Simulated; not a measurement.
`[OH][GaH2]` + `C/C=N/C(C)=O` → `C[C](=O)[GaH2]` + `C/C=N/O` at 700 K and 1 bar (formal exchange of groups at a Ga–O bond).

Computed with an electronic-structure code on PBE0-D4/def2-TZVP structures; ΔE is electronic, products minus reactants. CCSD(T)/CBS adds triple-zeta CCSD(T) − MP2 to the extrapolated MP2 energy (def2 sets, frozen cores). Double bonds are as drawn, so ΔE can hold a change between cis and trans. For Ga outer-core shells are correlated without core-valence functions, which leaves a few kJ/mol of doubt a bond. Scalar relativity is left out up to krypton. One conformer a species, not always the lowest.

```tsv
species	CCSD(T)/CBS energy (Eh)	H − E (kJ/mol)	S (J/(mol·K))
`[OH][GaH2]`	-2000.92981	111.5	322.8
`C/C=N/C(C)=O`	-286.28217	360.8	475.4
`C[C](=O)[GaH2]`	-2078.18620	222.3	436.3
`C/C=N/O`	-208.92209	249.1	372.1
```

H − E and S are ideal-gas, rigid-rotor, harmonic terms from PBE0-D4/def2-TZVP, for one conformer and one mirror image of each species. 1 Eh = 2625.50 kJ/mol, R = 8.31446 J/(mol·K).

**Question.** By hand: ΔE, ΔH, ΔS and ΔG.

**Answer.** ΔE = (-2078.18620) + (-208.92209) − (-2000.92981) − (-286.28217) = 0.10369 Eh = 272.2 kJ/mol. Δ(H − E) = 222.3 + 249.1 − 111.5 − 360.8 = -0.9, so ΔH = 271.3 kJ/mol. ΔS = 436.3 + 372.1 − 322.8 − 475.4 = 10.2 J/(mol·K). ΔG = 271.3 − 700 × (10.2)/1000 = 264.2 kJ/mol.

**Question.** By hand: the equilibrium constant, and the temperature at which ΔG would vanish if ΔH and ΔS stayed fixed.

**Answer.** log₁₀ K = −ΔG/(RT ln 10) = -19.7. ΔG = 0 at ΔH/ΔS = 26598 K, far beyond where these terms or the molecules hold.

The number of gas molecules stays the same, so ΔS is small and ΔH decides. A doubt of 5 kJ/mol in ΔE shifts log₁₀ K by 0.4 here. Other conformers and mirror images would add mixing entropy, several J/(mol·K) or more a flexible species. These are equilibria of isolated gas molecules and say nothing of rates. Largest T1 diagnostic: 0.017 (customary marks: 0.02 for closed shells, 0.045 for open ones).

Wall times of runs on species here (5 to 13 atoms): PBE0-D4/def2-TZVP relaxation (4 runs), 5.5 s to 1.7 min each; PBE0-D4/def2-TZVP vibrational analysis (4 runs), 36 s to 3.4 min each. They ran on 2 to 4 threads of various Arm Neoverse and Intel Xeon processors (where recorded). Some hosts were shared with other jobs. The program was a development build.
